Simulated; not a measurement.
A nudged elastic band was laid between two geometries of C2H10GaNSi (15 atoms, charge 0, multiplicity 1).

These are results of an electronic-structure code, RKS PBE-D4/def2-SVP, not measurements.

```yaml
movable_images: 7
climbing_image: yes
spring: 5.0 eV/Å²
optimiser: quadratic models (default)
start_path: through a guess of the saddle point
force_threshold: 0.05 eV/Å
iteration_limit: 60
end_points: relaxed
```

Initial state:

```xyz
15
Properties=species:S:1:pos:R:3
C -1.958 0.741 1.630
Ga -0.933 2.508 1.273
Si 0.530 0.083 -0.900
C 0.688 -1.461 0.159
N 1.965 0.256 -1.878
H -1.371 0.057 2.286
H -2.905 0.975 2.166
H -2.230 0.176 0.710
H 0.481 1.352 -0.048
H -0.796 0.054 -1.634
H 0.736 -2.369 -0.478
H -0.188 -1.566 0.828
H 1.608 -1.423 0.775
H 2.085 1.114 -2.423
H 2.268 -0.548 -2.436
```

Final state:

```xyz
15
Properties=species:S:1:pos:R:3
C -1.966 0.734 1.610
Ga -0.726 2.394 1.454
Si 0.513 0.074 -0.912
C 0.686 -1.464 0.154
N 1.768 0.086 -2.123
H -1.514 -0.031 2.283
H -2.925 1.049 2.078
H -2.218 0.230 0.650
H 0.533 1.301 0.031
H -0.801 0.155 -1.638
H 0.646 -2.376 -0.474
H -0.128 -1.512 0.904
H 1.653 -1.460 0.699
H 1.715 0.785 -2.868
H 2.740 -0.018 -1.818
```

(1) What changes between the two ends?

(2) What energy profile does the band end with?

(3) What is the geometry of the highest image?

(4) What are the harmonic wavenumbers there?

## Answers

(1) No bond is made or broken. The height of N5 over the plane of its neighbours goes from -0.26 to 0.26 Å.

(2) The run converged. The highest image is number 3 of 0 to 8, 1.2 kJ/mol above the first end and 5.2 kJ/mol above the last; the last end lies 4.0 kJ/mol below the first. A vibrational analysis at the climbing image gives one clearly imaginary mode, 228i cm⁻¹: a first-order saddle point.

```
image  path coordinate (Å)  energy (kJ/mol)  height of N5 over the plane of its neighbours (Å)
    0                 0.00              0.0                                              -0.26
    1                 0.36              0.1                                              -0.26
    2                 0.72              0.5                                              -0.24
    3                 1.08              1.2                                              -0.12
    4                 1.32             -0.2                                               0.09
    5                 1.56             -2.6                                               0.21
    6                 1.79             -3.7                                               0.24
    7                 2.03             -3.9                                               0.26
    8                 2.27             -4.0                                               0.26
```

(3) 
```xyz
15
Properties=species:S:1:pos:R:3
C -1.988 0.708 1.602
Ga -0.654 2.299 1.652
Si 0.507 0.137 -0.912
C 0.720 -1.392 0.162
N 1.853 0.234 -2.000
H -1.630 -0.127 2.248
H -2.958 1.048 2.029
H -2.201 0.288 0.594
H 0.485 1.385 -0.013
H -0.839 0.144 -1.600
H 0.722 -2.313 -0.457
H -0.113 -1.470 0.888
H 1.672 -1.348 0.727
H 1.913 0.908 -2.764
H 2.490 -0.552 -2.126
```

(4) 228i, 22, 75, 89, 96, 123, 148, 166, 222, 236, 443, 461, 472, 523, 644, 671, 762, 811, 833, 865, 907, 966, 1115, 1216, 1360, 1369, 1385, 1388, 1480, 1917, 2110, 2927, 2980, 3024, 3035, 3077, 3092, 3523, 3625 cm⁻¹.

Time of the run: 11 min on 2 threads of Arm Neoverse V1, on a shared host, peak memory 0.2 GiB.
